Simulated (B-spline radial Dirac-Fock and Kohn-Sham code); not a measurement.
## Auger decay of the N6 hole in Db²⁺

System: Db²⁺, [Rn] 5f14 6d2 7s1 (predicted ground configuration).

Level of theory: independent-particle radiative and Coulomb Auger rates from relativistic LDA hole-state orbitals, with Dirac-Fock energies; a radial atomic solver. Kinetic energies are configuration averages from the vacuum level; the two-hole energies are estimated from single-hole states.

| transition | kinetic energy (eV) | width (meV) | share (%) |
| --- | --- | --- | --- |
| N6-O2O4 | 23.61 | 13.1 | 1.1 |
| N6-O2O5 | 40.69 | 43.2 | 3.7 |
| N6-O1O6 | 108.6 | 90.3 | 7.8 |
| N6-O1O7 | 112.0 | 23.0 | 2.0 |
| N6-O3O4 | 154.7 | 40.4 | 3.5 |
| N6-O3O5 | 176.3 | 26.3 | 2.3 |
| N6-O2O6 | 204.6 | 83.9 | 7.2 |
| N6-O2O7 | 207.3 | 17.4 | 1.5 |
| N6-O3O6 | 337.3 | 124 | 10.7 |
| N6-O4O6 | 479.6 | 111 | 9.5 |
| N6-O5O6 | 497.6 | 168 | 14.4 |
| N6-O6P1 | – | 15.5 | 1.3 |
| N6-O6P2 | 631.6 | 14.5 | 1.2 |
| N6-O6P3 | 656.7 | 18.9 | 1.6 |
| N6-O6O6 | 660.2 | 108 | 9.3 |
| N6-O6O7 | 663.1 | 177 | 15.2 |

A dash stands for an energy that rests on an unreliable hole state.

The listed channels hold 92 % of the non-radiative rate. Summed by principal shells, of 1.17 eV in all: NOO 91.8 %, NOP 7.9 %.

Values without a named source are computed, but for edge energies of neutral atoms, which are taken from tables.
